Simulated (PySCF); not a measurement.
Isomers of C7H9FO, one GFN2-xTB conformer each. Single-point energies are computed at PBE0/pcSseg-1 (PySCF, gas phase, no added dispersion term), electronic only.

Question: Rank them by PBE0/pcSseg-1 energy, lowest first (kcal/mol).
A. `[CH2:1]=[CH:2][C@@:3]1([CH3:4])[CH2:5][C@H:6]1[C:7](=[O:8])[F:9]` with C1–C2–C3–C4 2°, C5–C6–C7–O8 22°
B. `[CH3:1][C:2]#[C:3][C@:4]1([F:5])[CH2:6][CH2:7][O:8][CH2:9]1` with C3–C4–C6–C7 -138°, C4–C6–C7–O8 34°, C6–C7–O8–C9 -41°, C7–O8–C9–C4 31°
C. `[CH3:1][C:2]1=[CH:3][C@@:4]12[CH2:5][O:6][CH2:7][C@@H:8]2[F:9]` with C2–C3–C4–C5 -108°, C3–C4–C5–O6 -173°, C4–C5–O6–C7 37°, C5–O6–C7–C8 -35°
D. `[CH:1]#[C:2][C:3](=[O:4])[C:5]([CH3:6])([CH3:7])[CH2:8][F:9]` with C2–C3–C5–C6 -60°, C3–C5–C8–F9 180°
E. `[CH2:1]=[CH:2][C:3](=[O:4])[C:5]1([CH2:6][F:7])[CH2:8][CH2:9]1` with C1–C2–C3–O4 -17°, C2–C3–C5–C6 -18°, C3–C5–C6–F7 78°

Answer: A (0.0), E (17.3), B (32.5), D (34.4), C (44.9).

As drawn, the lowest has a C=O bond, which the highest lacks. Neighbours under 2.5 kcal/mol apart (CC#C[C@]1(F)CCOC1 and C#CC(=O)C(C)(C)CF) can change places with a better method, another conformer or zero-point energy. GFN2-xTB itself gives, in the same order: 0.0, 15.2, 7.9, 23.6, 23.5. Both levels put the same isomer lowest; measured from each level's own lowest isomer, the values differ by up to 24.6 kcal/mol (CC#C[C@]1(F)CCOC1: 7.9 against 32.5).

Q: Which frontier levels, dipoles and rotational constants go with these structures?

A: 
```json
{"SMILES": "C=C[C@@]1(C)C[C@H]1C(=O)F", "HOMO (eV, PBE0/pcSseg-1)": "-7.49", "LUMO (eV)": "-0.68", "dipole (D)": "3.69", "A, B, C (MHz)": "2510, 1164, 1008"}
{"SMILES": "C=CC(=O)C1(CF)CC1", "HOMO (eV, PBE0/pcSseg-1)": "-7.43", "LUMO (eV)": "-1.71", "dipole (D)": "1.91", "A, B, C (MHz)": "2156, 1456, 967.7"}
{"SMILES": "CC#C[C@]1(F)CCOC1", "HOMO (eV, PBE0/pcSseg-1)": "-7.26", "LUMO (eV)": "0.65", "dipole (D)": "1.92", "A, B, C (MHz)": "3115, 940.5, 879.2"}
{"SMILES": "C#CC(=O)C(C)(C)CF", "HOMO (eV, PBE0/pcSseg-1)": "-7.94", "LUMO (eV)": "-1.94", "dipole (D)": "2.96", "A, B, C (MHz)": "2900, 1110, 974.8"}
{"SMILES": "CC1=C[C@@]12COC[C@@H]2F", "HOMO (eV, PBE0/pcSseg-1)": "-6.86", "LUMO (eV)": "0.16", "dipole (D)": "2.35", "A, B, C (MHz)": "2413, 1377, 1094"}
```

Run times: 5 timed runs behind this (PBE0/pcSseg-1 NMR shielding; inputs of 18 atoms) took 27 s to 2.4 min of wall time each (median 57 s), on one thread of Arm Neoverse N1 or Intel Xeon at 2.5 GHz (where recorded). Some hosts were shared, so the times are rough.
